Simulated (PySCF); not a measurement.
# Relativistic effects on the NMR shieldings of Au(SPMe3)(CN) (C[P+](C)(C)[S-]->[Au][C]#N, C₄H₉AuNPS)

Bonds: Au1-S2, Au1-C16, S2-P3, P3-C4, P3-C5, P3-C6, C16-N17. C4 carries H7, H8, H9; C5 carries H10, H11, H12; C6 carries H13, H14, H15.

Calculated values (PySCF 2.14.0): GIAO shieldings, PBE0/pcSseg-1 (x2c-TZVPall-2c with s functions decontracted on Au, pcSseg-1 with s functions decontracted on S, pcSseg-1 with s functions decontracted on P), gas phase, finite nuclei, PBE0-D3(BJ)/def2-SVP geometry.

Equivalent atoms are averaged.

Isotropic shieldings, spin-free X2C:
```json
{"atoms": "Au1", "σ (ppm)": "6936"}
{"atoms": "S2", "σ (ppm)": "660.2"}
{"atoms": "P3", "σ (ppm)": "293.1"}
{"atoms": "N17", "σ (ppm)": "-68.6"}
{"atoms": "C4/C5/C6", "σ (ppm)": "159.3"}
{"atoms": "C16", "σ (ppm)": "52.8"}
{"atoms": "H7/H8/H9/H10/H11/H12/H13/H14/H15", "σ (ppm)": "29.46"}
```

**Question.** What does spin–orbit coupling add to each value?

**Answer.** 
```json
{"atoms": "Au1", "place against the nearest atom past Zn": "itself", "spin change": "+4683", "σ, full (ppm)": "11619"}
{"atoms": "S2", "place against the nearest atom past Zn": "bonded", "spin change": "+25.1", "σ, full (ppm)": "685.3"}
{"atoms": "P3", "place against the nearest atom past Zn": "2 bonds away", "spin change": "+23.9", "σ, full (ppm)": "317.0"}
{"atoms": "N17", "place against the nearest atom past Zn": "2 bonds away", "spin change": "-1.7", "σ, full (ppm)": "-70.3"}
{"atoms": "C4/C5/C6", "place against the nearest atom past Zn": "3 bonds away", "spin change": "+1.9", "σ, full (ppm)": "161.2"}
{"atoms": "C16", "place against the nearest atom past Zn": "bonded", "spin change": "-6.3", "σ, full (ppm)": "46.5"}
{"atoms": "H7/H8/H9/H10/H11/H12/H13/H14/H15", "place against the nearest atom past Zn": "4 bonds away", "spin change": "+0.02", "σ, full (ppm)": "29.48"}
```

Spin change: spin–orbit X2C less spin-free X2C; at a heavy nucleus it also holds the spin-dependent field terms, which shield all compounds of the element alike (a few ppm at F already). Among H and C the largest spin change is at C16 (bonded): deshielded by 6.3 ppm, so its chemical shift rises against a spin-free estimate.

**Question.** How much does spin–orbit coupling lower the total energy, and what happens to the HOMO–LUMO gap?

**Answer.** With screened-nuclear spin–orbit coupling the energy falls by 512.4 eV, nearly all of it in the cores of the heavy atoms; the gap goes from 6.61 to 6.45 eV.

Timing: of two timed runs behind this (inputs of 17 atoms), the shorter needed 4 min of wall time and the longer 16 min, on one thread of Arm Neoverse V2. The hosts were shared, so the times are rough.
